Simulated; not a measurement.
Reactions of CH4AlFOSe (`[OH][Al]([F])[CH2][SeH]`).

Isolated molecules relaxed with PBE0-D4/def2-TZVP; ΔE leaves out vibrations. CCSD(T)/CBS is the MP2 limit (def2-TZVPP, def2-QZVPP) plus CCSD(T) − MP2 in def2-TZVPP, frozen cores. This one scheme is used for every species, atoms too. No spin–orbit coupling; open shells (•) take unrestricted orbitals. Spin–orbit coupling would lower the free atoms: a little for Al, C, F, O; clearly for Se. Bonds to Ge, Se are less sure, by a few kJ/mol each and by 10 to 20 or more in all where they break to atoms, as the def2 sets lack core-valence functions. Scalar relativity is left out up to krypton. Each species was taken in one conformer, which may not be the lowest. Close contacts that the SMILES don't draw, and that count in the energies: Se···Al 2.74 Å in `[OH][Al]([F])[CH2][SeH]`; Se···Al 2.72 Å in `[OH][AlH][CH2][SeH]`; Cl···Al 2.59 Å in `[OH][Al]([F])[CH2]Cl`.

Problem. Order these by ΔE at CCSD(T)/CBS, lowest first. (Best estimate.)
A. `[OH][Al]([F])[CH2][SeH]` + H₂ → `[OH][AlH][CH2][SeH]` + H–F
B. `[OH][Al]([F])[CH2][SeH]` + HCl → `[OH][Al]([F])[CH2]Cl` + H₂Se
C. `[OH][Al]([F])[CH2][SeH]` + `[F][GeH]([F])[Cl]` → `[F][Ge]([F])([Cl])[SeH]` + `[CH3][Al]([OH])[F]`
D. `[OH][Al]([F])[CH2][SeH]` + H₂ → H₂Se + `[CH3][Al]([OH])[F]`
E. `[OH][Al]([F])[CH2][SeH]` → Al• + C• + F• + 4 H• + O• + Se•
F. `[OH][Al]([F])[CH2][SeH]` + `FC1O[SiH2]1` → `FC1([SeH])O[SiH2]1` + `[CH3][Al]([OH])[F]`

Solution. C (-99.1 kJ/mol), D (-62.1 kJ/mol), F (-2.3 kJ/mol), B (+35.8 kJ/mol), A (+166.5 kJ/mol), E (+3301.7 kJ/mol).

Largest T1 diagnostic: 0.018, for Al•.

Wall-clock times of runs on species here (2 to 9 atoms): CCSD(T)/def2-QZVPP single point (4 runs), 0.15 to 7.5 s each on 2 threads; MP2/def2-QZVPP single point (8 runs), 9.5 to 26 s each on 2 to 4 threads; PBE0-D4/def2-TZVP relaxation (12 runs), 0.15 to 50 s each on 2 to 4 threads; PBE0-D4/def2-TZVP vibrational analysis (11 runs), 0.15 s to 2.7 min each on 2 to 4 threads. They ran on various AMD EPYC and Arm Neoverse processors (where recorded). Some hosts were shared, and the program was a development build.
